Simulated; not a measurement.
## Nudged elastic band run: CH$_{5}$BOS

The input (input.yaml):

```yaml
crystal:
  periodic: [false, false, false]
  atoms:
    - { symbol: B, position_ang: [-0.852057, -0.471883, 0.396504] }
    - { symbol: O, position_ang: [0.058892, 0.454418, 0.04597] }
    - { symbol: C, position_ang: [1.231672, 0.135666, -0.670572] }
    - { symbol: S, position_ang: [-2.329195, 0.009031, 1.316204] }
    - { symbol: H, position_ang: [-2.029459, 1.323953, 1.378341] }
    - { symbol: H, position_ang: [-0.724376, -1.640474, 0.117146] }
    - { symbol: H, position_ang: [1.272276, -0.933681, -0.92651] }
    - { symbol: H, position_ang: [2.110158, 0.393509, -0.062258] }
    - { symbol: H, position_ang: [1.262188, 0.729259, -1.594826] }
basis:
  gaussian: { orbitals: def2-SVP }
hamiltonian:
  xc: r2scanh
  dispersion: d4
neb:
  order_check: false
  images: 5
  f_tol: 0.05
  max_iterations: 60
  final_atoms:
    - { symbol: B, position_ang: [-1.13757198, -0.73984437, 0.60574852] }
    - { symbol: O, position_ang: [-0.38181215, 0.37860118, -0.2435259] }
    - { symbol: C, position_ang: [1.01942373, 0.28911045, -0.56869031] }
    - { symbol: S, position_ang: [-2.15823601, -0.08944051, 1.77165762] }
    - { symbol: H, position_ang: [-0.64156865, 1.1979464, 0.23019391] }
    - { symbol: H, position_ang: [-0.75865661, -1.80065566, 0.17859466] }
    - { symbol: H, position_ang: [1.16393329, -0.68656711, -1.04067287] }
    - { symbol: H, position_ang: [1.62767842, 0.36224308, 0.34168139] }
    - { symbol: H, position_ang: [1.26690895, 1.08840454, -1.27498801] }
  initial_path:
    images:
      - { positions_ang: [[-0.852057, -0.471883, 0.396504], [0.058892, 0.454418, 0.04597], [1.231672, 0.135666, -0.670572], [-2.329195, 0.009031, 1.316204], [-2.029459, 1.323953, 1.378341], [-0.724376, -1.640474, 0.117146], [1.272276, -0.933681, -0.92651], [2.110158, 0.393509, -0.062258], [1.262188, 0.729259, -1.594826]] }
      - { positions_ang: [[-0.95297027, -0.59797302, 0.46822298], [-0.07218685, 0.40221888, -0.10862726], [1.17379066, 0.19115927, -0.65011302], [-2.19509063, 0.08422969, 1.42589466], [-1.65394092, 1.23791121, 1.06183633], [-0.81614638, -1.74889966, 0.19800194], [1.29824581, -0.8271302, -0.9928206], [1.93827958, 0.38525015, 0.07196064], [1.28011799, 0.87303168, -1.47435668]] }
      - { positions_ang: [[-1.05388354, -0.72406304, 0.53994195], [-0.20326569, 0.35001977, -0.26322453], [1.11590932, 0.24665254, -0.62965404], [-2.06098625, 0.15942837, 1.53558532], [-1.27842285, 1.15186941, 0.74533167], [-0.90791675, -1.85732532, 0.27885789], [1.32421562, -0.7205794, -1.05913119], [1.76640117, 0.3769913, 0.20617928], [1.29804798, 1.01680436, -1.35388735]] }
      - { positions_ang: [[-1.15479682, -0.85015305, 0.61166093], [-0.33434454, 0.29782065, -0.41782179], [1.05802798, 0.30214581, -0.60919506], [-1.92688188, 0.23462706, 1.64527598], [-0.90290477, 1.06582762, 0.428827], [-0.99968713, -1.96575098, 0.35971383], [1.35018543, -0.6140286, -1.12544179], [1.59452275, 0.36873245, 0.34039792], [1.31597797, 1.16057704, -1.23341803]] }
      - { positions_ang: [[-1.1490552, -0.81338349, 0.60969012], [-0.35016707, 0.32474749, -0.35972316], [1.0451599, 0.29780069, -0.59569348], [-2.00399992, 0.12660454, 1.6874032], [-0.81579273, 1.10986721, 0.36261597], [-0.91934362, -1.91071921, 0.29934077], [1.28810138, -0.6382081, -1.09718548], [1.60557464, 0.36656933, 0.34082575], [1.29962163, 1.13651954, -1.24727469]] }
      - { positions_ang: [[-1.14331359, -0.77661393, 0.60771932], [-0.36598961, 0.35167434, -0.30162453], [1.03229181, 0.29345557, -0.58219189], [-2.08111797, 0.01858202, 1.72953041], [-0.72868069, 1.15390681, 0.29640494], [-0.83900012, -1.85568744, 0.23896772], [1.22601734, -0.66238761, -1.06892918], [1.61662653, 0.36440621, 0.34125357], [1.28326529, 1.11246204, -1.26113135]] }
      - { positions_ang: [[-1.13757198, -0.73984437, 0.60574852], [-0.38181215, 0.37860118, -0.2435259], [1.01942373, 0.28911045, -0.56869031], [-2.15823601, -0.08944051, 1.77165762], [-0.64156865, 1.1979464, 0.23019391], [-0.75865661, -1.80065566, 0.17859466], [1.16393329, -0.68656711, -1.04067287], [1.62767842, 0.36224308, 0.34168139], [1.26690895, 1.08840454, -1.27498801]] }
```

Run as:

```bash
$ dft run input.yaml --threads 2 --pin off --max-ram 3072MiB --backend cpu --events-out ev --progress --plain --runs-dir out
```

Output, in part (warnings, iteration lines, the closing report on the highest movable image, with atoms numbered from 0):

```
NEB end point (image 0): max|allowed force component| = 8.989e-3 eV/Å (the criterion of neb.relax_end_points is 1.000e-2)
NEB end point (image 6): max|allowed force component| = 1.535e-2 eV/Å (the criterion of neb.relax_end_points is 1.000e-2)
NEB iter   1: max|band force component| = 3.429e0 eV/Å  barrier→ = 2.3581 eV  barrier← = 0.7175 eV  Δτ_max = 0.1865 Å  (177 SCF iters)
NEB iter   2: max|band force component| = 2.818e0 eV/Å  barrier→ = 2.0805 eV  barrier← = 0.4399 eV  Δτ_max = 0.2000 Å  (148 SCF iters)
NEB iter   3: max|band force component| = 2.921e0 eV/Å  barrier→ = 2.2869 eV  barrier← = 0.6463 eV  Δτ_max = 0.0995 Å  (158 SCF iters)
NEB iter   4: max|band force component| = 1.716e0 eV/Å  barrier→ = 2.0321 eV  barrier← = 0.3915 eV  Δτ_max = 0.1000 Å  (139 SCF iters)
NEB iter   5: max|band force component| = 1.016e0 eV/Å  barrier→ = 1.8647 eV  barrier← = 0.2241 eV  Δτ_max = 0.0997 Å  (142 SCF iters)
NEB iter   6: max|band force component| = 8.743e-1 eV/Å  barrier→ = 1.7476 eV  barrier← = 0.1070 eV  Δτ_max = 0.0996 Å  (143 SCF iters)
NEB iter   7: max|band force component| = 5.631e-1 eV/Å  barrier→ = 1.7444 eV  barrier← = 0.1038 eV  Δτ_max = 0.1003 Å  (143 SCF iters)
NEB iter   8: max|band force component| = 2.474e-1 eV/Å  barrier→ = 1.7095 eV  barrier← = 0.0689 eV  CI = image 5  Δτ_max = 0.1965 Å  (138 SCF iters)
NEB iter   9: max|band force component| = 4.753e-1 eV/Å  barrier→ = 1.8239 eV  barrier← = 0.1833 eV  CI = image 5  Δτ_max = 0.0696 Å  (142 SCF iters)
NEB iter  10: max|band force component| = 3.572e-1 eV/Å  barrier→ = 1.8396 eV  barrier← = 0.1990 eV  CI = image 5  Δτ_max = 0.1004 Å  (143 SCF iters)
NEB iter  11: max|band force component| = 2.934e-1 eV/Å  barrier→ = 1.8427 eV  barrier← = 0.2021 eV  CI = image 5  Δτ_max = 0.0678 Å  (142 SCF iters)
NEB iter  12: max|band force component| = 3.658e-1 eV/Å  barrier→ = 1.8423 eV  barrier← = 0.2017 eV  CI = image 5  Δτ_max = 0.0338 Å  (138 SCF iters)
NEB iter  13: max|band force component| = 2.142e-1 eV/Å  barrier→ = 1.8388 eV  barrier← = 0.1982 eV  CI = image 5  Δτ_max = 0.0282 Å  (139 SCF iters)
NEB iter  14: max|band force component| = 1.640e-1 eV/Å  barrier→ = 1.8357 eV  barrier← = 0.1952 eV  CI = image 5  Δτ_max = 0.0333 Å  (145 SCF iters)
NEB iter  15: max|band force component| = 9.822e-2 eV/Å  barrier→ = 1.8333 eV  barrier← = 0.1927 eV  CI = image 5  Δτ_max = 0.0312 Å  (143 SCF iters)
NEB iter  16: max|band force component| = 7.804e-2 eV/Å  barrier→ = 1.8322 eV  barrier← = 0.1916 eV  CI = image 5  Δτ_max = 0.0172 Å  (143 SCF iters)
NEB iter  17: max|band force component| = 4.577e-2 eV/Å  barrier→ = 1.8317 eV  barrier← = 0.1911 eV  CI = image 5  Δτ_max = 0.0000 Å  (267 SCF iters)
Total energy: -14667.74057775 eV, -539.0295240805 hartree
Atom 0 at    -1.074341    -0.730567     0.518389 Å, force     0.027459     0.009741    -0.033179 eV/Å
Atom 1 at    -0.359867     0.312347    -0.274310 Å, force    -0.032766    -0.011108     0.006529 eV/Å
Atom 2 at     1.036971     0.285306    -0.590022 Å, force     0.017305    -0.004112     0.004543 eV/Å
Atom 3 at    -2.015159     0.181622     1.640144 Å, force    -0.002154     0.013148     0.012869 eV/Å
Atom 4 at    -0.886559     0.999553     0.497194 Å, force    -0.000069    -0.005344     0.000273 eV/Å
Atom 5 at    -0.845039    -1.874500     0.239104 Å, force    -0.004955    -0.008148     0.005915 eV/Å
Atom 6 at     1.258056    -0.670947    -1.077910 Å, force    -0.001121     0.003446     0.000950 eV/Å
Atom 7 at     1.637458     0.386011     0.324724 Å, force    -0.002310     0.000224    -0.000410 eV/Å
Atom 8 at     1.248580     1.110974    -1.277314 Å, force    -0.001388     0.002153     0.002511 eV/Å
Dipole moment:     0.852554     0.111830    -0.561343 e Å
```

It converged. A vibrational analysis at the climbing image gives one clearly imaginary mode, 1145i cm⁻¹: a first-order saddle point. The orbitals stay closed-shell, which can raise the energy where a bond breaks towards radicals; this wasn't checked here.

Final band (atoms are numbered from 1 in the order of the input):

```json
{"image": "0", "path coordinate (Å)": "0.00", "energy (eV)": "0.00", "S4–H5 (Å)": "1.35", "O2–H5 (Å)": "2.63"}
{"image": "1", "path coordinate (Å)": "0.47", "energy (eV)": "0.03", "S4–H5 (Å)": "1.35", "O2–H5 (Å)": "2.52"}
{"image": "2", "path coordinate (Å)": "0.94", "energy (eV)": "0.16", "S4–H5 (Å)": "1.35", "O2–H5 (Å)": "2.36"}
{"image": "3", "path coordinate (Å)": "1.41", "energy (eV)": "0.42", "S4–H5 (Å)": "1.35", "O2–H5 (Å)": "2.10"}
{"image": "4", "path coordinate (Å)": "1.88", "energy (eV)": "1.05", "S4–H5 (Å)": "1.42", "O2–H5 (Å)": "1.65"}
{"image": "5", "path coordinate (Å)": "2.34", "energy (eV)": "1.83", "S4–H5 (Å)": "1.80", "O2–H5 (Å)": "1.16"}
{"image": "6", "path coordinate (Å)": "2.92", "energy (eV)": "1.64", "S4–H5 (Å)": "2.52", "O2–H5 (Å)": "0.98"}
```

Run time: 3.8 min on 2 threads of Arm Neoverse V1, with other jobs on the host, peak memory 0.19 GiB.
